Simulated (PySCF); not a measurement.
C₄H₄BFO. Atoms are numbered in the order given.

```xyz
11

C     -2.6142    -1.0104     0.4181
C     -1.6128    -0.3182     0.3760
B     -0.3115     0.4696     0.3118
F     -0.2257     1.6812     0.8500
C      0.9530    -0.0980    -0.4820
C      2.0409    -0.9345     0.1386
O      0.9476     0.2156    -1.6624
H     -3.5051    -1.6111     0.4573
H      2.5237    -0.3730     0.9570
H      2.7874    -1.2133    -0.6191
H      1.6001    -1.8395     0.5909
```
Charge 0, spin multiplicity 1.

Coordinates come from a B3LYP-D3(BJ)/def2-SVP optimisation. This is a generated structure with no PubChem entry under its InChIKey; it may be hypothetical. The values are those of a single conformer.

Level of theory: B3LYP/def2-TZVP in PySCF.

Atomic charges (e):

```tsv
atom	IAO	meta-Löwdin	Löwdin
C1	-0.15	-0.12	-0.01
C2	-0.17	-0.13	0.01
B3	0.49	0.40	___
F4	-0.29	-0.27	0.36
C5	0.27	0.30	-0.25
C6	-0.46	-0.37	___
O7	-0.39	-0.39	___
H8	0.21	0.18	___
H9	0.16	0.13	0.14
H10	0.16	0.13	0.13
H11	0.16	0.13	0.14
```

What belongs in the gaps? (Estimate from the structure and the level; the computed values follow.)


- B3, Löwdin: -0.57
- C6, Löwdin: -0.26
- O7, Löwdin: 0.17
- H8, Löwdin: 0.14

Computed Mayer and Wiberg (Löwdin basis) orders of the bonds:
```json
[
 {"bond": "C1–C2", "Mayer": "2.86", "Wiberg": "2.84"},
 {"bond": "C2–B3", "Mayer": "1.16", "Wiberg": "1.24"},
 {"bond": "B3–F4", "Mayer": "1.23", "Wiberg": "2.06"},
 {"bond": "B3–C5", "Mayer": "0.94", "Wiberg": "1.03"},
 {"bond": "C5–C6", "Mayer": "0.93", "Wiberg": "1.27"},
 {"bond": "C5–O7", "Mayer": "1.95", "Wiberg": "2.57"},
 {"bond": "C1–H8", "Mayer": "0.92", "Wiberg": "0.91"},
 {"bond": "C6–H9", "Mayer": "0.95", "Wiberg": "0.88"},
 {"bond": "C6–H10", "Mayer": "0.96", "Wiberg": "0.89"},
 {"bond": "C6–H11", "Mayer": "0.95", "Wiberg": "0.88"}
]
```
